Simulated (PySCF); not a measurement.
**Field gradients at the hydrogen positions**

Species: C8H9 (charge +1).
Geometry (PBE0-D3(BJ)/def2-SVP, Å), atoms numbered from 1 in this order:
```xyz
17
C8H9 angstrom
C      2.6534    0.2736   -0.0879
C      1.4750   -0.5112   -0.4309
C      0.1415   -0.2575   -0.1252
C     -0.2758    0.8890    0.6216
C     -1.6125    1.0834    0.8894
C     -2.5586    0.1516    0.4264
C     -2.1796   -0.9820   -0.3079
C     -0.8444   -1.1888   -0.5829
H      3.3645   -0.3793    0.4540
H      3.1926    0.5225   -1.0223
H      2.4674    1.1847    0.4899
H      1.6674   -1.4252   -1.0095
H      0.4622    1.6089    0.9788
H     -1.9415    1.9550    1.4582
H     -3.6174    0.3160    0.6450
H     -2.9354   -1.6887   -0.6549
H     -0.5245   -2.0647   -1.1533
```

Level: PBE0/pcSseg-1 (PySCF, non-relativistic); Q(2H) = 0.00286 b; rigid geometry, the same for H and D, with no vibrational averaging.

Question: Rank these positions by the coupling χzz of a deuteron there, largest first.
A. H14 (aromatic hydrogen)
B. H10 (methyl hydrogen)
C. H15 (aromatic hydrogen)

Answer: A (198 kHz), C (193 kHz), B (184 kHz).

Question: What are Vzz, η and χzz (234.96 MHz × Q × Vzz) at all hydrogens?

Answer: 
| atom | bonded to | bond length (Å) | Vzz (au) | η | χzz (kHz) |
| --- | --- | --- | --- | --- | --- |
| H9 | C1 | 1.107 | 0.2738 | 0.05 | 184 |
| H10 | C1 | 1.107 | 0.2737 | 0.05 | 184 |
| H11 | C1 | 1.095 | 0.2932 | 0.05 | 197 |
| H12 | C2 | 1.099 | 0.2736 | 0.00 | 184 |
| H13 | C4 | 1.091 | 0.2963 | 0.06 | 199 |
| H14 | C5 | 1.091 | 0.2942 | 0.07 | 198 |
| H15 | C6 | 1.094 | 0.2874 | 0.03 | 193 |
| H16 | C7 | 1.091 | 0.2945 | 0.07 | 198 |
| H17 | C8 | 1.093 | 0.2908 | 0.07 | 195 |

Question: How does χzz go with the bond length over the 9 C–H bonds?

Answer: A straight-line fit has a slope of -9.3 kHz for each 0.01 Å, with a correlation coefficient of -0.91, over lengths from 1.091 to 1.107 Å. The longer bonds have the smaller couplings here.

Question: A static deuteron (I = 1) shows a doublet split by (3/2)χ, (3/4)χ(1 + η) and (3/4)χ(1 − η) with the field along z, y and x of the gradient. What are these for H16?

Answer: With |χ| = 197.9 kHz and η = 0.069: 297, 159 and 138 kHz, to first order and without motion.

Isolated species at its PBE0-D3(BJ)/def2-SVP geometry (one conformer only). These gradients aren't converged with respect to the basis.

Run time: the PBE0/pcSseg-1 NMR shielding run behind this (17 atoms in its input) took 20 s on one thread (processor not recorded).
